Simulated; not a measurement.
V+, configuration [Ne] 3s1.75 3p6 3d4 4p0.25 (fractional occupations, a model configuration).

Calculated with a radial shooting solver on a logarithmic mesh with Libxc functionals: scalar-relativistic Kohn-Sham, XLYP, spin-polarised, spherical densities, finite nucleus; open shells are filled with parallel spins first; Fermi nuclear charge, rms radius 3.6002 fm.

Energy parts (eV):
total: -25816.074
kinetic: 26056.926
electron-nucleus: -61341.117
Hartree: 10711.462
exchange-correlation: -1243.344

Orbitals (lengths in bohr, moments of r in powers of bohr):
| orbital | occ. | eigenvalue (eV) | <r^2> |
|---|---|---|---|
| 1s up | 1 | -5372.832 | 0.005934 |
| 1s down | 1 | -5372.721 | 0.005934 |
| 2s up | 1 | -606.9924 | 0.1125 |
| 2s down | 1 | -605.7273 | 0.1121 |
| 2p up | 3 | -507.6634 | 0.09267 |
| 2p down | 3 | -506.6558 | 0.09230 |
| 3s up | 1 | -75.8296 | 1.047 |
| 3s down | 0.75 | -71.9599 | 1.057 |
| 3p up | 3 | -49.7885 | 1.236 |
| 3p down | 3 | -46.0502 | 1.262 |
| 3d up | 4 | -11.1987 | 2.792 |
| 3d down | 0 | -8.2365 | 3.590 |
| 4s up | 0 | -10.4886 | 10.85 |
| 4p up | 0.25 | -6.5231 | 17.55 |

The highest occupied level is 4p up at -6.523 eV. The configuration is held as typed, so some empty levels lie below it. The spin density at the nucleus is 13.37 e/bohr^3 (1s 0.10, 2s -1.06, 3s 14.33). The density falls to 0.001 e/bohr^3 at r = 3.77 bohr. Summed over all electrons, <r^2> = 25.68 bohr^2, which gives a Langevin (diamagnetic) susceptibility term of -20.3 x 10^-6 cm^3/mol. The electron density at the nucleus is 9936 e/bohr^3 (large components only). Spin moment in Bohr magnetons: 4.5.

Run time: the calculation behind this needed 0.23 s (wall time) on one thread (processor not recorded).
